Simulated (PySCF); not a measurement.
Level of theory: PBE-D3(BJ)/def2-TZVP // BP86-D3(BJ)/def2-SVP run with PySCF. All species are isolated molecules in the gas phase. One relaxed conformer stands for a flexible species; it need not be the lowest. 

Reference species: [Mo(CO)6] (neutral, multiplicity 1).

| Property | Result |
|---|---|
| LUMO | -2.94 eV |
| HOMO–LUMO gap | 3.57 eV |

Changed species: [Mo(CO)5(H2S)] (L = H2S; the reference has L = CO).

**Question.** What does the change do to the LUMO and HOMO–LUMO gap?

**Answer.** the LUMO drops by 0.04 eV, to -2.98 eV; the HOMO–LUMO gap decreases by 0.76 eV, to 2.81 eV.
